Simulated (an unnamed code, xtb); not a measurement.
# CH2BBrF+: where a starting geometry ends

The starting geometry of this gas-phase singlet has its atoms placed at random.

```yaml
atoms:
  - { symbol: C, position_ang: [1.7048, 0.1147, 0.9126] }
  - { symbol: B, position_ang: [-0.5258, -0.5148, 1.6299] }
  - { symbol: Br, position_ang: [-0.2408, 0.4689, -0.1235] }
  - { symbol: F, position_ang: [0.3189, -1.5269, -1.5070] }
  - { symbol: H, position_ang: [0.7815, -0.3026, 0.9493] }
  - { symbol: H, position_ang: [-0.4178, -1.6645, -0.7997] }
```

**Question.** One run relaxed it with r2SCAN-D4/def2-SVP. What is a likely outcome?

**Answer.** It loosens into CHBBr + FH, which stay close as a complex (formulas without charges). Distances that change by over a tenth: C1–Br3 (2.23 → 1.85 Å), C1–H5 (1.01 → 1.20 Å), B2–Br3 (2.03 → 2.30 Å), B2–H5 (1.49 → 1.70 Å). Contacts that open: Br3–H5 (1.67 → 2.38 Å).

The energy falls by 5.01 eV over 17 steps:

| step | E − E(last) (eV) |
| --- | --- |
| 1 | 5.011 |
| 3 | 1.736 |
| 5 | 0.614 |
| 6 | 0.440 |
| 8 | 0.154 |
| 10 | 0.047 |
| 12 | 0.035 |
| 13 | 0.017 |
| 15 | 0.002 |
| 17 | 0.000 |

Final geometry (Å):

```json
{"atom": "C", "x (Å)": "1.5725", "y (Å)": "0.4763", "z (Å)": "0.7663"}
{"atom": "B", "x (Å)": "-0.5285", "y (Å)": "-0.8015", "z (Å)": "0.9104"}
{"atom": "Br", "x (Å)": "0.0226", "y (Å)": "1.3186", "z (Å)": "0.2228"}
{"atom": "F", "x (Å)": "-0.1527", "y (Å)": "-1.4795", "z (Å)": "-0.9168"}
{"atom": "H", "x (Å)": "1.1337", "y (Å)": "-0.5705", "z (Å)": "1.1544"}
{"atom": "H", "x (Å)": "-0.4267", "y (Å)": "-2.3686", "z (Å)": "-1.0755"}
```

From the same start GFN2-xTB ends elsewhere, differing in C1–B2 (1.39 against 2.46 Å here), C1–H5 (2.18 against 1.20 Å here), B2–Br3 (3.12 against 2.30 Å here), B2–F4 (1.47 against 1.98 Å here), B2–H5 (1.17 against 1.70 Å here).

From so rough a start the end depends on the optimiser's path, so another program may land elsewhere. No frequencies were run, so the end isn't proven a minimum. Run with the unnamed code, 110 s on 1 thread of AMD EPYC (Zen 3) (shared host).
